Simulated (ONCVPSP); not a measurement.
# Scattering properties, ONCV potential for radium (Ra)

- Element: Ra
- Generator: ONCVPSP 4.0.1
- Type: optimised norm-conserving Vanderbilt (ONCV)
- Functional: PBEsol
- Relativity: scalar-relativistic
- Frozen core: [Xe] 4f14 5d10
- Valence charge: 10
- Reference configuration: 6s2 6p6 7s1.75 (charge +0.25)
- Partial waves: 6s+7s: rc 2.50 bohr, ncon 5, nbas 8, qcut 3.8 1/bohr, 2 projectors; 6p: rc 2.10 bohr, ncon 3, nbas 6, qcut 3.4 1/bohr, 2 projectors, debl 1.5 Ha; d scattering state at 0.11 Ha: rc 2.05 bohr, ncon 4, nbas 7, qcut 5.4 1/bohr, 2 projectors, debl 2.6 Ha
- Local potential: polynomial inside 1.75 bohr (lpopt 4, dvloc0 2 Ha)
- Core correction: Teter function, fcfact 3.25, rcfact 1.65

In the d channel the program set the typed energies aside and used 0.050, 2.650 Ha.

The phase is arctan(r·R′/R) of the radial function R(r), unwrapped; energies in Ha, scanned from -3 to 5 Ha. A pole is an energy at which the radial function vanishes at the test radius. The pseudo phase is shifted by a multiple of π to meet the all-electron one at the reference energy, and phase errors are pseudo minus all-electron; the curves can meet again beyond the range given. Levels narrower than the energy grid can be missing from the lists of poles.

| channel | radius (bohr) | reference energy (Ha) | poles, all-electron | poles, pseudo | unbroken range about the reference energy with phases within 0.05 rad | phase error 1 Ha above the reference energy (rad) |
| --- | --- | --- | --- | --- | --- | --- |
| s | 2.54 | -0.16 | -1.07, 3.27 | -1.07, 3.10, 4.61 | below 3.6 | -0.003 |
| p | 2.14 | -0.66 | 0.80 | 0.80 | below 3.0 | -0.000 |
| d | 2.09 | 0.05 | -2.52, 2.99 | -0.81, 2.99 | above -0.5 | +0.004 |

Note: ghosts flagged at negative energy: d at -22.6 eV; GHOST(+) flagged for s at 109.0 eV. A true bound ghost makes a file unfit for plane-wave use.

Phases in the d channel:

```json
{"E (Ha)": "-2.98", "all-electron": "1.162", "pseudo": "1.304"}
{"E (Ha)": "-2.54", "all-electron": "-1.534", "pseudo": "1.272"}
{"E (Ha)": "-2.10", "all-electron": "-1.802", "pseudo": "1.228"}
{"E (Ha)": "-1.66", "all-electron": "-1.890", "pseudo": "1.159"}
{"E (Ha)": "-1.22", "all-electron": "-1.989", "pseudo": "1.026"}
{"E (Ha)": "-0.78", "all-electron": "-2.150", "pseudo": "-1.800"}
{"E (Ha)": "-0.34", "all-electron": "-2.490", "pseudo": "-2.468"}
{"E (Ha)": "0.10", "all-electron": "-3.251", "pseudo": "-3.251"}
{"E (Ha)": "0.54", "all-electron": "-4.004", "pseudo": "-3.998"}
{"E (Ha)": "0.98", "all-electron": "-4.337", "pseudo": "-4.332"}
{"E (Ha)": "1.42", "all-electron": "-4.492", "pseudo": "-4.490"}
{"E (Ha)": "1.86", "all-electron": "-4.582", "pseudo": "-4.581"}
{"E (Ha)": "2.30", "all-electron": "-4.643", "pseudo": "-4.643"}
{"E (Ha)": "2.74", "all-electron": "-4.689", "pseudo": "-4.689"}
{"E (Ha)": "3.18", "all-electron": "-4.729", "pseudo": "-4.729"}
{"E (Ha)": "3.62", "all-electron": "-4.767", "pseudo": "-4.765"}
{"E (Ha)": "4.06", "all-electron": "-4.808", "pseudo": "-4.801"}
{"E (Ha)": "4.50", "all-electron": "-4.858", "pseudo": "-4.842"}
{"E (Ha)": "4.94", "all-electron": "-4.929", "pseudo": "-4.893"}
```

Cost: the ONCVPSP run behind this needed 6.1 s of wall time on one thread (processor not recorded).
